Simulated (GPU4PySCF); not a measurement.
Zr(Cp)2(Me)2 (C12H16Zr), SMILES [CH3][Zr+2][CH3].c1c[cH-]cc1.c1c[cH-]cc1 (of its parts, which are bonded in the computed structure), neutral, multiplicity 1.

The structure is a stationary point at ωB97M-D3(BJ)/def2-TZVP. The multiplicity is an assumed one; no other spin state was optimised. The isomer is the one that the SMILES or the coordinates give; other isomers of the formula were not compared. The def2 effective core potentials stand for the cores of Zr; spin–orbit coupling is left out.

Calculation: TDDFT-PBE/def2-SVPD (GPU4PySCF).

Vertical excitations. Gas-phase values at a fixed geometry.

Computed excitation energies, oscillator strengths and character:
```csv
state,energy (eV),λ (nm),f,main pairs
S1,3.73,332,0.000,HOMO−1→LUMO 98 %
S2,3.86,322,0.009,HOMO→LUMO 98 %
S3,4.13,300,0.021,HOMO−2→LUMO 98 %
S4,4.29,289,0.015,HOMO−3→LUMO 97 %
S5,4.46,278,0.000,HOMO−4→LUMO 97 %
S6,4.73,262,0.000,HOMO−5→LUMO 97 %
S7,5.06,245,0.001,HOMO→LUMO+2 93 %
S8,5.08,244,0.001,HOMO−1→LUMO+2 93 %
S9,5.12,242,0.033,HOMO→LUMO+1 88 %
S10,5.15,241,0.024,HOMO−1→LUMO+1 86 %
S11,5.31,233,0.001,"HOMO−2→LUMO+1 43 %, HOMO→LUMO+3 38 %, HOMO→LUMO+4 17 %"
S12,5.32,233,0.005,HOMO−1→LUMO+3 97 %
T1,3.41,364,0,HOMO→LUMO 99 %
T2,3.47,357,0,HOMO−1→LUMO 99 %
T3,3.80,327,0,HOMO−2→LUMO 99 %
T4,4.04,307,0,HOMO−3→LUMO 99 %
```
Triplets are in the Tamm–Dancoff approximation, which puts them higher than full response would, so one can lie above its singlet here.
